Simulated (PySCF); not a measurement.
U⁶⁸⁺ (uranium, charge +68): UHF calculation

Configuration: [Ar] 3d6, high-spin 5D determinant. All numbers are calculated (PySCF 2.14, the non-relativistic Hamiltonian (point nucleus), in an uncontracted even-tempered set (16 s from 21 bohr⁻², ratio 2.5; 10 p from 28 bohr⁻², ratio 2.5; 7 d from 28 bohr⁻², ratio 2.5; 4 f from 100 bohr⁻², ratio 2.7; 3 g from 160 bohr⁻², ratio 2.7)).

```
Total energy                                                  : -20977.036515 hartree
One-electron energy                                           : -23377.0908 hartree
Hartree (Coulomb) energy                                      : 2650.8018 hartree
Exchange energy                                               : -250.7475 hartree
Kinetic energy                                                : 20981.10557 hartree
⟨S²⟩                                                          : 6.0001
⟨L²⟩                                                          : 6.000
Sum of ⟨r⟩                                                    : 2.575 bohr
Sum of ⟨r²⟩                                                   : 0.3872 bohr²
Traceless quadrupole moment −½Σ⟨3z² − r²⟩ along its main axis : 0.00579 e·bohr²
```

```tsv
shell	electrons	mean orbital energy (hartree)	spread (hartree)	rms radius, mean of both spins (bohr)
1s α	1	-3895.78416	0	0.0190
1s β	1	-3895.73314	0	0.0190
2s α	1	-825.37200	0	0.0740
2s β	1	-823.31483	0	0.0740
2p α	3	-804.69064	0.46401	0.0634
2p β	3	-802.76507	0.11943	0.0634
3s α	1	-323.25912	0	0.175
3s β	1	-321.56975	0	0.175
3p α	3	-314.18291	0.50156	0.167
3p β	3	-311.88129	0.18247	0.167
3d α	5	-298.84166	0.72991	0.143
3d β	1	-297.18124	0	0.143
```

A non-relativistic calculation at this Z misses sizeable relativistic shifts. Spin-orbit coupling is strong in this species (close to jj coupling), so the high-spin LS determinant is a model state, not a physical level.

Spin-orbit constants ζ (cm⁻¹) from the X2C one-electron operator on these orbitals (non-relativistic here): bare nucleus, nucleus screened by l(l+1)(2l+1)/3 electrons, and screened by the Breit-Pauli mean field of the electrons.

| shell | bare | screened nucleus | mean field |
| --- | --- | --- | --- |
| 2p | 11610000 | 11360000 | 11230000 |
| 3p | 2772000 | 2711000 | 2679000 |
| 3d | 643800 | 573800 | 569900 |

To first order the Landé constant is A = -142500 cm⁻¹, so the lowest level has J = 4 and lies 70.7 eV below the centre of the term. This holds in LS coupling only, and this species is close to jj coupling.
